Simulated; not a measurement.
Q: All-electron atom: the berkelium ion Bk61+ in [Kr] (the NIST ground configuration). All-electron calculation, scalar-relativistic Kohn-Sham, exchange-only LDA, spin-polarised, spherical densities, point nucleus. Program: a radial shooting solver on a logarithmic mesh with Libxc functionals. Some entries of the table are withheld. Estimate them.

| orbital | occ. | eigenvalue (hartree) | <r^2> (bohr^2) |
|---|---|---|---|
| 1s | 2 | -4994.498 | 0.0002240 |
| 2s | 2 | -1060.760 | (1) |
| 2p | 6 | -887.6773 | 0.003060 |
| 3s | 2 | -365.6994 | 0.02075 |
| 3p | 6 | -317.7794 | 0.02252 |
| 3d | 10 | -281.3167 | 0.01859 |
| 4s | 2 | -174.7387 | (2) |
| 4p | 6 | -157.0151 | 0.09059 |

A: 
(1) 2s <r^2> (bohr^2): 0.003317
(2) 4s <r^2> (bohr^2): 0.08111

Cost: the calculation behind this took 0.17 s on one thread (processor not recorded).
